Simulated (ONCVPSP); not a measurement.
**Md: ONCV pseudisation with PBE, scalar-relativistic reference atom.**

The input file (ONCVPSP 4.0.1):

```
# ATOM AND REFERENCE CONFIGURATION
# atsym  z   nc   nv     iexc    psfile
  Md 101.00   12    6        4      upf
#
#   n    l    f
    1    0    2.00
    2    0    2.00
    2    1    6.00
    3    0    2.00
    3    1    6.00
    3    2   10.00
    4    0    2.00
    4    1    6.00
    4    2   10.00
    4    3   14.00
    5    0    2.00
    5    1    6.00
    5    2   10.00
    5    3   13.00
    6    0    2.00
    6    1    6.00
    7    0    1.50
    7    1    0.50
#
# PSEUDOPOTENTIAL AND OPTIMIZATION
# lmax
    3
#
#   l,   rc,      ep,       ncon, nbas, qcut
    0    1.65    0.00    4    7    6.40
    1    2.80    0.00    4    7    5.60
    2    1.00    0.00    4    9   17.80
    3    1.40    0.00    4    9   14.20
#
# LOCAL POTENTIAL
# lloc, lpopt,  rc(5),   dvloc0
    4    3    0.70    4.00
#
# VANDERBILT-KLEINMAN-BYLANDER PROJECTORs
# l, nproj, debl
    0    2    2.10
    1    2    3.20
    2    1    2.70
    3    2    2.90
#
# MODEL CORE CHARGE
# icmod, fcfact, rcfact
    3    3.00    1.70
#
# LOG DERIVATIVE ANALYSIS
# epsh1, epsh2, depsh
   -7.00    5.00    0.04
#
# OUTPUT GRID
# rlmax, drl
    6.00    0.01
#
# TEST CONFIGURATIONS
# ncnf
    4
# nvcnf
#   n    l    f
    6
    5    2   10.00
    5    3   13.00
    6    0    2.00
    6    1    6.00
    7    0    2.00
    7    1    0.00
#
    6
    5    2   10.00
    5    3   13.00
    6    0    2.00
    6    1    6.00
    7    0    1.00
    7    1    0.00
#
    6
    5    2   10.00
    5    3   13.00
    6    0    2.00
    6    1    6.00
    7    0    0.00
    7    1    0.00
#
    6
    5    2    9.00
    5    3   13.00
    6    0    2.00
    6    1    6.00
    7    0    2.00
    7    1    0.00
#
```

Command:

```bash
oncvpsp.x < Md.dat > Md.out
```

Resulting log (shortened: citation, most of the input echo, consistency checks and plot data are left out):

```
ONCVPSP  (Optimized Norm-Conservinng Vanderbilt PSeudopotential)
scalar-relativistic version 4.0.1

#   n    l    f        energy (Ha)
    1    0    2.00    -5.3908959E+03
    2    0    2.00    -1.0459343E+03
    2    1    6.00    -8.3404179E+02
    3    0    2.00    -2.7161433E+02
    3    1    6.00    -2.1411193E+02
    3    2   10.00    -1.7185905E+02
    4    0    2.00    -7.2766501E+01
    4    1    6.00    -5.4093613E+01
    4    2   10.00    -3.7990743E+01
    4    3   14.00    -2.1810310E+01
    5    0    2.00    -1.6769877E+01
    5    1    6.00    -1.0775149E+01
    5    2   10.00    -5.2382362E+00
    5    3   13.00    -2.3642912E-01
    6    0    2.00    -2.3180864E+00
    6    1    6.00    -9.6705828E-01
    7    0    1.50    -1.7400961E-01
    7    1    0.50    -4.6409899E-02

Reference configufation results
  iterations    42
  all-electron total energy (Ha)   -3.56539404D+04

Begin loop to  construct optimized pseudo wave functions
and semi-local pseudopoentials for all angular momenta

Calculating optimized projector #   1

 for l=   0

    Fraction of norm inside rc  0.861994
    Optimizing pswf for qcut=   6.39 a_B^-1,  ecut=  20.42 Ha
    Residual kinetic energy error=  1.85D-04 Ha

    Energy error per electron        Cutoff
         Ha          eV             Ha
         0.01000     0.27211       14.53
         0.00100     0.02721       17.98
         0.00010     0.00272       26.55
         0.00001     0.00027       47.61

Calculating optimized projector #   2

 for l=   0

    Fraction of norm inside rc  0.036373
    Optimizing pswf for qcut=   6.39 a_B^-1,  ecut=  20.42 Ha
    Residual kinetic energy error=  5.50D-05 Ha

    Energy error per electron        Cutoff
         Ha          eV             Ha
         0.01000     0.27211       11.29
         0.00100     0.02721       15.99
         0.00010     0.00272       19.54
         0.00001     0.00027       31.43

Calculating optimized projector #   1

 for l=   1

    Fraction of norm inside rc  0.969561
    Optimizing pswf for qcut=   5.60 a_B^-1,  ecut=  15.67 Ha
    Residual kinetic energy error=  8.83D-09 Ha

    Energy error per electron        Cutoff
         Ha          eV             Ha
         0.01000     0.27211        5.64
         0.00100     0.02721        7.58
         0.00010     0.00272        9.29
         0.00001     0.00027       10.86

Calculating optimized projector #   2

 for l=   1

    Fraction of norm inside rc  0.036481
    Optimizing pswf for qcut=   5.60 a_B^-1,  ecut=  15.67 Ha
    Residual kinetic energy error=  7.91D-09 Ha

    Energy error per electron        Cutoff
         Ha          eV             Ha
         0.01000     0.27211        3.11
         0.00100     0.02721        5.05
         0.00010     0.00272        6.66
         0.00001     0.00027        8.02

Calculating optimized projector #   1

 for l=   2

    Fraction of norm inside rc  0.867133
    Optimizing pswf for qcut=  17.79 a_B^-1,  ecut= 158.25 Ha
    Residual kinetic energy error=  3.02D-08 Ha

    Energy error per electron        Cutoff
         Ha          eV             Ha
         0.01000     0.27211       50.36
         0.00100     0.02721       85.97
         0.00010     0.00272      109.56
         0.00001     0.00027      125.57

   Wellstate for l =  3  n =  7
     eigenvalue =   2.6636
     asymptotic potential =   3.1636
     half-point radius =  3.3841

Calculating optimized projector #   1

 for l=   3

    Fraction of norm inside rc  0.790917
    Optimizing pswf for qcut=  14.19 a_B^-1,  ecut= 100.63 Ha
    Residual kinetic energy error=  1.27D-07 Ha

    Energy error per electron        Cutoff
         Ha          eV             Ha
         0.01000     0.27211       59.14
         0.00100     0.02721       70.15
         0.00010     0.00272       79.27
         0.00001     0.00027       86.60

Calculating optimized projector #   2

 for l=   3

    Fraction of norm inside rc  0.065110
    Optimizing pswf for qcut=  14.19 a_B^-1,  ecut= 100.63 Ha
    Residual kinetic energy error=  3.20D-08 Ha

    Energy error per electron        Cutoff
         Ha          eV             Ha
         0.01000     0.27211       53.56
         0.00100     0.02721       66.87
         0.00010     0.00272       77.40
         0.00001     0.00027       85.88

Construct Vanderbilt / Kleinmman-Bylander projectors

B matrix Hermiticity error, ll=   0
   1   2    2.6656E-04

  Orthonormal projector coefficients  2.3688E+01  2.2350E+00

B matrix Hermiticity error, ll=   1
   1   2    4.6270E-05

  Orthonormal projector coefficients  1.6675E+01  5.5299E-01

B matrix Hermiticity error, ll=   3
   1   2   -6.0638E-04

  Orthonormal projector coefficients  9.7944E+00 -2.6570E+00

Model core correction analysis
  based on d2Exc/dn_idn_j

d2excae - all-electron derivatives

   -2.539997D-02   -1.603412D-02   -7.938786D-03   -3.639661D-03
   -5.330832D-04   -1.440489D-04
   -1.603416D-02   -1.535207D-02   -1.426399D-02   -1.022851D-02
   -1.753866D-03   -4.240475D-04
   -7.938726D-03   -1.426388D-02   -2.138465D-02   -1.650021D-02
   -1.222669D-03   -4.580385D-04
   -3.639634D-03   -1.022837D-02   -1.650015D-02   -1.953891D-02
   -3.724571D-03   -5.955467D-04
   -5.330832D-04   -1.753537D-03   -1.222357D-03   -3.723286D-03
   -2.707619D-02   -1.703446D-02
   -1.440490D-04   -4.236934D-04   -4.580190D-04   -5.949079D-04
   -1.702056D-02   -2.928736D-02

d2excps - pseudofunction derivatives with no core correction

   -3.678643D-02   -2.036429D-02   -1.142198D-02   -6.675060D-03
   -8.125208D-04   -2.682688D-04
   -2.036444D-02   -1.808082D-02   -1.643589D-02   -1.220090D-02
   -1.896702D-03   -4.914364D-04
   -1.142199D-02   -1.643578D-02   -2.089816D-02   -1.640154D-02
   -1.162889D-03   -4.303235D-04
   -6.675090D-03   -1.220079D-02   -1.640153D-02   -1.762655D-02
   -3.800997D-03   -5.448516D-04
   -8.125263D-04   -1.896370D-03   -1.162570D-03   -3.799705D-03
   -2.711507D-02   -1.704026D-02
   -2.682711D-04   -4.910830D-04   -4.303033D-04   -5.442109D-04
   -1.702636D-02   -2.928611D-02

rms 2nd derivative error    2.574905E-03

rmatch, rhocmatch    0.5798   80.4985

Teter function model core charge with specified parameters

d2excps - pseudofunction derivatives with core correction

   -2.393461D-02   -1.496235D-02   -9.283200D-03   -5.378174D-03
   -6.251786D-04   -2.107797D-04
   -1.496237D-02   -1.504878D-02   -1.491902D-02   -1.137926D-02
   -1.771637D-03   -4.558203D-04
   -9.283165D-03   -1.491892D-02   -1.983642D-02   -1.584969D-02
   -1.085359D-03   -4.071117D-04
   -5.378165D-03   -1.137915D-02   -1.584966D-02   -1.733166D-02
   -3.760542D-03   -5.325362D-04
   -6.251787D-04   -1.771303D-03   -1.085038D-03   -3.759251D-03
   -2.710800D-02   -1.703837D-02
   -2.107802D-04   -4.554664D-04   -4.070902D-04   -5.318951D-04
   -1.702446D-02   -2.928554D-02

rms 2nd derivative error    8.482258E-04

Pseudoatom total energy -486.855887

Diagnostic tests using Vanderbilt-Kleinman-Bylander pseudopotentials
  1 or more projectors used as specified by nproj input data

   l    rcore       rmatch      e in        delta e   norm test  slope test

   0   1.6517931   1.7019451  -2.3180864  -0.0000028   1.0002048   1.0002096
   0   1.6517931   1.7019451  -0.1740096   0.0000040   1.0000614   1.0000535

   1   2.8130401   2.8984501  -0.9670583   0.0000005   1.0001253   1.0001220
   1   2.8130401   2.8984501  -0.0464099   0.0000004   1.0000148   1.0000121

   2   1.0053638   1.0358888  -5.2382362  -0.0000767   0.9999743   1.0000288

   3   1.4054330   1.4481050  -0.2364291  -0.0000175   1.0002735   1.0002552
   3   1.4054330   1.4481050   2.6635709   0.0000572   1.0005380   1.0005380

 Testing for bound ghosts
   n   l    E NL Schr. Eq   E Basis Diag.   E Cutoff

       0                      -26.409002     69.47  WARNING - GHOST(-)
   1   0       -2.318089       -2.318060     69.47
   2   0       -0.174006       -0.069138     69.47

       1                      -10.901880     28.42  WARNING - GHOST(-)
   2   1       -0.967058       -0.966916     28.42
   3   1       -0.046409       -0.016395     28.42

   3   2       -5.238313       -5.238300    342.46

   4   3       -0.236447       -0.234604    250.08

 Testing for highly-localized positive-energy ghosts
       l    <radius>/rc     E Basis Diag.   E Cutoff

       0        0.947258        8.448170     69.47  WARNING - GHOST(+)

Test configuration 0

   n   l     f        eae           eps        diff
   1   0  2.0000-5390.89594878
   2   0  2.0000-1045.93434079
   2   1  6.0000 -834.04179076
   3   0  2.0000 -271.61433207
   3   1  6.0000 -214.11192829
   3   2 10.0000 -171.85905059
   4   0  2.0000  -72.76650146
   4   1  6.0000  -54.09361305
   4   2 10.0000  -37.99074288
   4   3 14.0000  -21.81030956
   5   0  2.0000  -16.76987666
   5   1  6.0000  -10.77514913
   5   2 10.0000   -5.23823620   -5.23831290   -7.67D-05
   5   3 13.0000   -0.23642912   -0.23644657   -1.75D-05
   6   0  2.0000   -2.31808640   -2.31808917   -2.77D-06
   6   1  6.0000   -0.96705828   -0.96705781    4.78D-07
   7   0  1.5000   -0.17400961   -0.17400557    4.04D-06
   7   1  0.5000   -0.04640990   -0.04640947    4.25D-07

    Total energies and differences
      AE_ref= -3.56539404D+04  AE_tst= -3.56539404D+04  dif=  0.00D+00
      PS_ref= -4.86855887D+02  PS_tst= -4.86855887D+02  dif= -5.06D-11
      PSP excitation error=  5.06D-11

Test configuration 1

   n   l     f        eae           eps        diff
   1   0  2.0000-5390.85750574
   2   0  2.0000-1045.89618287
   2   1  6.0000 -834.00363976
   3   0  2.0000 -271.57640343
   3   1  6.0000 -214.07400269
   3   2 10.0000 -171.82111913
   4   0  2.0000  -72.72851340
   4   1  6.0000  -54.05561797
   4   2 10.0000  -37.95274994
   4   3 14.0000  -21.77234377
   5   0  2.0000  -16.73182361
   5   1  6.0000  -10.73702552
   5   2 10.0000   -5.19999247   -5.20015458   -1.62D-04
   5   3 13.0000   -0.19793463   -0.19797960   -4.50D-05
   6   0  2.0000   -2.27891998   -2.27893973   -1.98D-05
   6   1  6.0000   -0.92818090   -0.92829428   -1.13D-04
   7   0  2.0000   -0.15017472   -0.15017238    2.34D-06

    Total energies and differences
      AE_ref= -3.56539404D+04  AE_tst= -3.56540022D+04  dif= -6.18D-02
      PS_ref= -4.86855887D+02  PS_tst= -4.86917772D+02  dif= -6.19D-02
      PSP excitation error=  5.19D-05

Test configuration 2

   n   l     f        eae           eps        diff
   1   0  2.0000-5391.11243123
   2   0  2.0000-1046.15022150
   2   1  6.0000 -834.25767969
   3   0  2.0000 -271.82968120
   3   1  6.0000 -214.32727234
   3   2 10.0000 -172.07440531
   4   0  2.0000  -72.98190133
   4   1  6.0000  -54.30902385
   4   2 10.0000  -38.20614767
   4   3 14.0000  -22.02566137
   5   0  2.0000  -16.98532180
   5   1  6.0000  -10.99072172
   5   2 10.0000   -5.45402056   -5.45416244   -1.42D-04
   5   3 13.0000   -0.45249402   -0.45258500   -9.10D-05
   6   0  2.0000   -2.53505276   -2.53507954   -2.68D-05
   6   1  6.0000   -1.18354198   -1.18343363    1.08D-04
   7   0  1.0000   -0.35572857   -0.35570916    1.94D-05

    Total energies and differences
      AE_ref= -3.56539404D+04  AE_tst= -3.56537520D+04  dif=  1.88D-01
      PS_ref= -4.86855887D+02  PS_tst= -4.86667352D+02  dif=  1.89D-01
      PSP excitation error= -1.32D-04

Test configuration 3

   n   l     f        eae           eps        diff
   1   0  2.0000-5391.40813949
   2   0  2.0000-1046.44444750
   2   1  6.0000 -834.55190271
   3   0  2.0000 -272.12266908
   3   1  6.0000 -214.62024555
   3   2 10.0000 -172.36740523
   4   0  2.0000  -73.27505294
   4   1  6.0000  -54.60219918
   4   2 10.0000  -38.49930719
   4   3 14.0000  -22.31869314
   5   0  2.0000  -17.27859717
   5   1  6.0000  -11.28428234
   5   2 10.0000   -5.74804203   -5.74802871    1.33D-05
   5   3 13.0000   -0.74677306   -0.74684198   -6.89D-05
   6   0  2.0000   -2.83158372   -2.83155515    2.86D-05
   6   1  6.0000   -1.47740290   -1.47693015    4.73D-04

    Total energies and differences
      AE_ref= -3.56539404D+04  AE_tst= -3.56532821D+04  dif=  6.58D-01
      PS_ref= -4.86855887D+02  PS_tst= -4.86197238D+02  dif=  6.59D-01
      PSP excitation error= -4.23D-04

Test configuration 4

   n   l     f        eae           eps        diff
   1   0  2.0000-5391.57200603
   2   0  2.0000-1046.60827338
   2   1  6.0000 -834.71651646
   3   0  2.0000 -272.24514684
   3   1  6.0000 -214.74154745
   3   2 10.0000 -172.49315502
   4   0  2.0000  -73.38442206
   4   1  6.0000  -54.70995567
   4   2 10.0000  -38.60657186
   4   3 14.0000  -22.42318539
   5   0  2.0000  -17.35105360
   5   1  6.0000  -11.33948991
   5   2  9.0000   -5.78065916   -5.78336388   -2.70D-03
   5   3 13.0000   -0.71430807   -0.70919051    5.12D-03
   6   0  2.0000   -2.75848811   -2.75394906    4.54D-03
   6   1  6.0000   -1.35511443   -1.35953569   -4.42D-03
   7   0  2.0000   -0.41180568   -0.41164443    1.61D-04

    Total energies and differences
      AE_ref= -3.56539404D+04  AE_tst= -3.56485312D+04  dif=  5.41D+00
      PS_ref= -4.86855887D+02  PS_tst= -4.81434746D+02  dif=  5.42D+00
      PSP excitation error= -1.20D-02
```

Note: ghosts flagged at negative energy: s at -718.6 eV, p at -296.7 eV; GHOST(+) flagged for s at 229.9 eV. A true bound ghost makes a file unfit for plane-wave use.

The run took about 6.5 s on one core of a shared server CPU.
